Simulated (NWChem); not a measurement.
|  | SMILES | formula | geometry optimised at |
|---|---|---|---|
| A | [Se](S)O | H2SeSO | PBE0/def2-SVP |
| B | [Al]([O][SiH3])([F])[OH] | AlSiH4O2F | PBE-D3(BJ)/def2-SVP |
| C | Cl[Te][GeH3] | GeH3TeCl | PBE-D3(BJ)/def2-SVP |
| D | O(C)[Se][SiH3] | CH6OSeSi | PBE-D3(BJ)/def2-SVP |

### Question
Rank by dipole moment, lowest first, as NWChem gives it at B3LYP/def2-SVP; def2 core potentials past Kr. Flexible species stand in one conformer each, which need not be the lowest.

### Answer
A (0.55 D), B (1.08 D), D (1.41 D), C (2.31 D)
